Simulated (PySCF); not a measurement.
A species of formula C2H10N2Si has this rotational fingerprint, computed with PBE0-D3(BJ)/def2-SVP geometry optimisation, gas phase in PySCF:

| Property | Result |
| --- | --- |
| Rotational constants | A = 3489, B = 3292, C = 3115 MHz |
| Dipole components | \|μa\| = 0.38 D, \|μb\| = 0.76 D, \|μc\| = 0.95 D |
| Inertial defect | -136.14 u·Å² |
| κ | -0.06 |

**Question.** Which structure is it? (One computed conformer of each.)
A. SiH2(NHMe)2 (`CN[SiH2]NC`)
B. Si(NH2)2Me2 (`C[Si](C)(N)N`)
C. `[CH3:1][CH2:2][NH:3][SiH2:4][NH2:5]` with C1–C2–N3–Si4 -92°, C2–N3–Si4–N5 -151°, N3–Si4–N5–H -151° and 61°

**Answer.** B. It is C[Si](C)(N)N, an asymmetric top. The candidates at the same level (rigid rotor, commonest isotopes):

| SMILES | A (MHz) | B (MHz) | C (MHz) | μa (D) | μb (D) | μc (D) | Δ (u·Å²) | point group | rotor |
| --- | --- | --- | --- | --- | --- | --- | --- | --- | --- |
| C[Si](C)(N)N | 3489 | 3292 | 3115 | 0.38 | 0.76 | 0.95 | -136.14 | – | asymmetric top |
| CCN[SiH2]N | 11940 | 1698 | 1617 | 0.43 | 0.94 | 0.21 | -27.34 | C1 | near-prolate asymmetric top |
| [H][Si]([H])(NC)NC | 7323 | 2142 | 1807 | 0.34 | 0.82 | 0.68 | -25.22 | C1 | asymmetric top |

`[H][Si]([H])(NC)NC` has A 110 % too high; `CCN[SiH2]N` has A 242 % too high. No structure here is proved a minimum.

Cost: 3 timed runs behind this (PBE0-D3(BJ)/def2-SVP geometry optimisation; inputs of 15 atoms) needed 33 s to 2 min of wall time each, on one thread of AMD EPYC 9R45 or Arm Neoverse N1. The hosts were shared, so the times are rough.
